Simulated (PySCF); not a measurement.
PySCF input:

```python
from pyscf import gto, scf, dft

mol = gto.M(
    atom='''
    Se   -0.00000000   -0.00000000   -1.09408869
    Se    0.00000000    0.00000000    1.09408869
    ''',
    basis='def2-tzvpd',
    charge=-1,
    spin=1,
    symmetry='D2h',
    verbose=4,
)

mf = dft.UKS(mol, xc='m062x').density_fit(auxbasis='def2-universal-jkfit')
mf.grids.level = 4
mf.conv_tol = 1e-9
mf.max_cycle = 100
mf.max_memory = 1500
mf.kernel()
if not mf.converged:
    mf = mf.newton()
    mf.kernel(mf.make_rdm1())
mf.analyze()
```

Q: Which total energy does the run end on?

A: -4803.22869 Eh (M06-2X/def2-TZVPD).
